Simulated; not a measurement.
Consider the formal hydrolysis of a C–In bond: `[CH3][Zn][CH2][InH2]` + H₂O → `[CH3][Zn][CH2]O` + `[InH3]`.

Gas-phase electronic energies from the program, PBE0-D4/def2-TZVP geometries. CCSD(T)/CBS is the MP2 limit (def2-TZVPP, def2-QZVPP) plus CCSD(T) − MP2 in def2-TZVPP, frozen cores. This one scheme is used for every species. DFT in def2-TZVPP. Elements past krypton have def2 core potentials. For In outer-core shells are correlated without core-valence functions, which leaves a few kJ/mol of doubt a bond. Scalar relativity is left out up to krypton. One conformer a species, not always the lowest.

Task: Is it downhill or uphill in electronic energy at CCSD(T)/CBS, and by how much? (Estimate.)

Result: The calculation gave: Uphill: ΔE = +138.9 kJ/mol.

Task: What do these levels give: r2SCAN-D4, PBE, CCSD(T)/def2-TZVPP, MP2/def2-QZVPP, HF/CBS(def2), CCSD/CBS(def2)? (An estimate is asked.)

Result: the program gave: r2SCAN-D4 120.2, PBE 113.0, CCSD(T)/def2-TZVPP 131.3, MP2/def2-QZVPP 152.7, HF/CBS(def2) 105.1, CCSD/CBS(def2) 135.1 kJ/mol.

Largest T1 diagnostic among the species: 0.014.

From PBE to PBE0 (25 % exact exchange), in def2-TZVPP and without D4, ΔE moves by +4.7 kJ/mol. In def2-TZVPP, CCSD(T) changes the Hartree–Fock value by +27.1 kJ/mol (the triples alone add +3.7 kJ/mol) and MP2 by +43.8 kJ/mol.

Wall times of runs on species here (3 to 11 atoms): CCSD(T)/def2-TZVPP single point (2 runs), 0.3 to 3.8 s each on 2 threads; PBE0-D4/def2-TZVP vibrational analysis (3 runs), 0.8 s to 3.6 min each on 2 to 4 threads. The processor was Arm Neoverse V2 (where recorded). Some hosts were shared with other jobs. The program was a development build.
